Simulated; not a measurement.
Reactions of CH₈AlBSi (`[BH2][AlH][CH2][SiH3]`).

Computed with an electronic-structure code on PBE0-D4/def2-TZVP structures; ΔE is electronic, products minus reactants. CBS: MP2 limit from def2 TZ/QZ plus the TZ coupled-cluster correction, frozen cores. This one scheme is used for every species, atoms too. DFT in def2-TZVPP. No spin–orbit coupling; open shells (•) take unrestricted orbitals. Spin–orbit coupling would lower the free atoms: a little for Al, B, C, Si. One conformer a species, not always the lowest.

| reaction | CCSD(T)/CBS(def2) (eV) |
| --- | --- |
| `[BH2][AlH][CH2][SiH3]` → Al• + B• + C• + 8 H• + Si• | 38.75 |
| `[BH2][AlH][CH2][SiH3]` + `OBS` → `[SiH3]OBS` + `[BH2][AlH][CH3]` | ? |
| `[BH2][AlH][CH2][SiH3]` + H–F → `[F][AlH][CH2][SiH3]` + BH₃ | -2.26 |
| `[BH2][AlH][CH2][SiH3]` + H₂ → `[AlH2][CH2][SiH3]` + BH₃ | -0.45 |
| `[BH2][AlH][CH2][SiH3]` + `CBNC` → `BN(C)BC` + `[AlH2][CH2][SiH3]` | ? |
| `[BH2][AlH][CH2][SiH3]` + `C=C[SiH3]` → `C=C([SiH3])C[SiH3]` + `[BH2][AlH2]` | 0.53 |
| `[BH2][AlH][CH2][SiH3]` + `C[SiH2]O` → `[BH2][AlH][O][SiH2]C` + `C[SiH3]` | -1.59 |
| `[BH2][AlH][CH2][SiH3]` + `BO` → `B[O][AlH][BH2]` + `C[SiH3]` | -1.33 |
| `[BH2][AlH][CH2][SiH3]` + `BCCCl` → `[AlH2][CH2][SiH3]` + `BBCCCl` | ? |
| `[BH2][AlH][CH2][SiH3]` + `N=C(O)[SiH3]` → `B/N=C(/O)[SiH3]` + `[AlH2][CH2][SiH3]` | -1.43 |

Task: Fill in the missing values. (Best estimate.)

Result: Computed: `[BH2][AlH][CH2][SiH3]` + `OBS` → `[SiH3]OBS` + `[BH2][AlH][CH3]`: -0.75 eV; `[BH2][AlH][CH2][SiH3]` + `CBNC` → `BN(C)BC` + `[AlH2][CH2][SiH3]`: -1.38 eV; `[BH2][AlH][CH2][SiH3]` + `BCCCl` → `[AlH2][CH2][SiH3]` + `BBCCCl`: -0.25 eV.

Largest T1 diagnostic: 0.018, for Al•.

Wall times of runs on species here (2 to 15 atoms): PBE0-D4/def2-TZVPP single point (23 runs), 0.05 to 5.5 s each; PBE0-D4/def2-TZVP relaxation (23 runs), 0.15 to 81 s each; CCSD(T)/def2-TZVPP single point (23 runs), 0.1 s to 10 min each; PBE0-D4/def2-TZVP vibrational analysis (20 runs), 0.15 s to 4.7 min each. They ran on 2 to 4 threads of various Arm Neoverse and Intel Xeon processors (where recorded). Some hosts were shared with other jobs. The program was a development build.
